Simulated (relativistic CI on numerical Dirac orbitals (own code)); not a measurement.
**Forbidden lines of Rn³⁹⁺**

Calculated at this level of theory: Dirac-Coulomb-Breit CI, orbitals from a KLI potential per configuration, a model potential for QED, unscaled Slater integrals (own radial code, finite nucleus).

Configuration list (outside the closed core [Ar] 3d10): 4s²4p⁶4d¹⁰4f, 4s²4p⁶4d⁹4f², 4s²4p⁶4d¹⁰5s, 4s²4p⁵4d¹⁰4f², 4s²4p⁶4d¹⁰5p, 4s4p⁶4d¹⁰4f², 4s²4p⁶4d¹⁰5d, 4s²4p⁶4d⁹4f5s, 4s²4p⁶4d¹⁰5f, 4s²4p⁶4d⁹4f5p, 4s²4p⁶4d¹⁰5g, 4s²4p⁶4d¹⁰6s, 4s²4p⁶4d¹⁰6p, 4s²4p⁵4d¹⁰4f5s, 4s²4p⁶4d¹⁰6d, 4s²4p⁶4d⁹4f5f, 4s²4p⁶4d¹⁰6f, 4s²4p⁶4d¹⁰7s, 4s4p⁶4d¹⁰5s², 4s²4p⁶4d¹⁰7p, 4s²4p⁵4d¹⁰4f5d, 4p⁶4d¹⁰4f³, 4p⁶4d⁹4f⁴, 4p⁵4d¹⁰4f⁴. Double excitations out of closed p, d and f shells are left out; levels of such configurations are missing from the list, as are those of other unlisted configurations, and high levels can miss mixing partners. These lack a partner that the ground configuration has and come out too high: 4s²4p⁶4d⁹4f5s, 4s²4p⁶4d⁹4f5p, 4s²4p⁵4d¹⁰4f5s, 4s²4p⁶4d⁹4f5f, 4s²4p⁵4d¹⁰4f5d.

```tsv
λ vac (Å)	Lower	Upper	Type	A (s⁻¹)	E lower (eV)	E upper (eV)
43.663	4s²4p⁶4d¹⁰4f ²F°5/2 [1]	4s²4p⁶4d⁹4f² ²P1/2 [49]	M2	2.20e+04	0.000	283.959
44.889	4s²4p⁶4d¹⁰4f ²F°7/2 [2]	4s²4p⁶4d⁹4f² ²H11/2 [54]	M2	3.25e+04	10.073	286.274
45.526	4s²4p⁶4d¹⁰4f ²F°5/2 [1]	4s²4p⁶4d⁹4f² ⁴D1/2 [29]	M2	1.27e+05	0.000	272.336
45.846	4s²4p⁶4d¹⁰4f ²F°7/2 [2]	4s²4p⁶4d⁹4f² ²H11/2 [41]	M2	3.17e+03	10.073	280.507
46.005	4s²4p⁶4d¹⁰4f ²F°7/2 [2]	4s²4p⁶4d⁹4f² ²H11/2 [40]	M2	6.10e+04	10.073	279.575
46.737	4s²4p⁶4d¹⁰4f ²F°7/2 [2]	4s²4p⁶4d⁹4f² ⁴H11/2 [32]	M2	8.80e+03	10.073	275.356
46.786	4s²4p⁶4d¹⁰4f ²F°5/2 [1]	4s²4p⁶4d⁹4f² ⁴P1/2 [14]	M2	1.79e+04	0.000	265.004
48.215	4s²4p⁶4d¹⁰4f ²F°7/2 [2]	4s²4p⁶4d⁹4f² ⁴H11/2 [19]	M2	3.09e+03	10.073	267.223
350.33	4s²4p⁶4d⁹4f² ²K13/2 [6]	4s²4p⁶4d⁹4f² ⁴K11/2 [61]	M1	2.81e+05	258.269	293.660
385.24	4s²4p⁶4d⁹4f² ⁴I11/2 [9]	4s²4p⁶4d⁹4f² ⁴K11/2 [61]	M1	5.47e+04	261.476	293.660
770.18	4s²4p⁶4d⁹4f² ⁴H11/2 [32]	4s²4p⁶4d⁹4f² ²I13/2 [58]	M1	8.17e+03	275.356	291.454
811.91	4s²4p⁶4d⁹4f² ⁴F9/2 [13]	4s²4p⁶4d⁹4f² ²H11/2 [40]	M1	4.78e+03	264.304	279.575
954.30	4s²4p⁶4d⁹4f² ²K13/2 [6]	4s²4p⁶4d⁹4f² ⁴I13/2 [24]	M1	4.14e+03	258.269	271.261
1092.0	4s²4p⁶4d⁹4f² ⁴K15/2 [16]	4s²4p⁶4d⁹4f² ²L17/2 [35]	M1	6.74e+03	265.552	276.906
1230.8	4s²4p⁶4d¹⁰4f ²F°5/2 [1]	4s²4p⁶4d¹⁰4f ²F°7/2 [2]	M1	6.17e+03	0.000	10.073
1237.5	4s²4p⁶4d⁹4f² ⁴I11/2 [9]	4s²4p⁶4d⁹4f² ²H11/2 [26]	M1	4.33e+03	261.476	271.495
1267.1	4s²4p⁶4d⁹4f² ⁴I11/2 [9]	4s²4p⁶4d⁹4f² ⁴I13/2 [24]	M1	6.07e+03	261.476	271.261
1483.0	4s²4p⁶4d⁹4f² ⁴H9/2 [17]	4s²4p⁶4d⁹4f² ⁴H11/2 [32]	M1	6.09e+03	266.996	275.356
1625.5	4s²4p⁶4d⁹4f² ⁴H9/2 [7]	4s²4p⁶4d⁹4f² ⁴H11/2 [19]	M1	3.90e+03	259.596	267.223
1702.4	4s²4p⁶4d⁹4f² ²K13/2 [6]	4s²4p⁶4d⁹4f² ⁴K15/2 [16]	M1	4.91e+03	258.269	265.552
```

Terms are leading LS components. Brackets give the number of a level in order of energy, since labels repeat. The list gives strong lines, with weight on those to low levels, among the lowest 400 of 2364 levels, so that lines to higher ones, which can be the strongest, are missing. Levels whose partners in the same complex of configurations lie outside the list can be far off, and so can their lines. Rates are taken at the computed energies, electric ones in the length gauge.

At this charge energies of transitions that change n are usually good to better than 1 %, and those within a shell (Δn = 0) to a few per cent.

LS names give the leading component of a level, which can be under half, so a name can repeat, a term be missing and a line seem to break the LS rules.

Run time: the run behind this took 4.1 s of wall time on one thread of Arm Neoverse N1. The host was shared with other jobs, which can slow a run.
